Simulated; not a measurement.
The numbers below are computed, except where a source is named.
Si V, 10 electrons, occupied as [Ne]. Level of theory: non-relativistic Kohn-Sham, PBEsol, spin-polarised, spherical densities, point nucleus (a radial shooting solver on a logarithmic mesh with Libxc functionals).

Unscreened Slater integrals over Kohn-Sham orbitals (eV). They are taken over the spin-up orbitals. Empty in this configuration: 3s.

integral     value
F0(2p,2p)   47.034
F2(2p,2p)   21.622
F0(2p,2s)   44.922
G1(2p,2s)   26.794
F0(2p,1s)   66.210
G1(2p,1s)   9.0256
F0(2p,3s)   18.553
G1(2p,3s)   1.6177
F0(2s,2s)   43.544
F0(2s,1s)   61.549
G0(2s,1s)   4.9519
F0(2s,3s)   18.397
G0(2s,3s)   1.2804
F0(1s,1s)   229.10
F0(1s,3s)   20.590
G0(1s,3s)  0.65067
F0(3s,3s)   14.079

Cost: the calculation behind this took 0.07 s (wall time) on one thread (processor not recorded).
